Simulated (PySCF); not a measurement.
Species: C6H8GeO.
Numbering: `[CH3:1][C:2](=[O:3])[C:4]1=[CH:5][GeH2:6][CH:7]=[CH:8]1` (hydrogens: H9, H10, H11 on C1; H12 on C5; H13, H14 on Ge6; H15 on C7; H16 on C8)

Geometry (PBE0-D3(BJ)/def2-SVP, Å), atoms numbered from 1 in this order:
```
atom  x, y, z in Å
C1    -2.561   -0.487    0.110
C2    -1.591    0.595   -0.293
O3    -1.978    1.643   -0.758
C4    -0.123    0.336   -0.100
C5     0.784    1.265   -0.482
Ge6    2.555    0.570   -0.086
C7     1.742   -1.047    0.623
C8     0.407   -0.916    0.501
H9    -3.581   -0.158   -0.119
H10   -2.476   -0.700    1.188
H11   -2.345   -1.426   -0.423
H12    0.453    2.203   -0.933
H13    3.421    0.350   -1.338
H14    3.339    1.399    0.944
H15    2.209   -1.933    1.057
H16   -0.286   -1.696    0.831
```

Mayer bond orders were computed from the PBE0/pcSseg-1 density (PySCF). One conformer (not necessarily the lowest) at the PBE0-D3(BJ)/def2-SVP geometry, without solvent, vibrations or thermal averaging. The calculation is non-relativistic, for germanium too.

The orders 0.91, 1.05, 1.73, 2.02 belong to the bonds C1–C2, C2–O3, C2–C4, C4–C5, in another order. Match them.

C2–C4 0.91; C1–C2 1.05; C4–C5 1.73; C2–O3 2.02.

Set the orders of all bonds between heavy atoms beside their lengths and the difference of the IAO charges at their ends.

```tsv
bond	Mayer order	length (Å)	q(first) − q(second) (e)
C2–O3	2.018	1.210	+0.793
C7–C8	1.787	1.347	-0.250
C4–C5	1.728	1.353	+0.280
C1–C2	1.046	1.507	-0.848
C8–C4	1.029	1.486	-0.082
C2–C4	0.910	1.504	+0.442
Ge6–C7	0.893	1.944	+1.022
C5–Ge6	0.873	1.944	-0.971
```

The Mayer order sums products of elements of PS (density times overlap matrix) between the two atoms' basis functions, so it depends on the basis set.

Time and hardware: the PBE0/pcSseg-1 NMR shielding run behind this (16 atoms in its input) took 39 s of wall time on one thread of Arm Neoverse V2, with a peak memory of 1 GiB. The host was shared, so the time is rough.
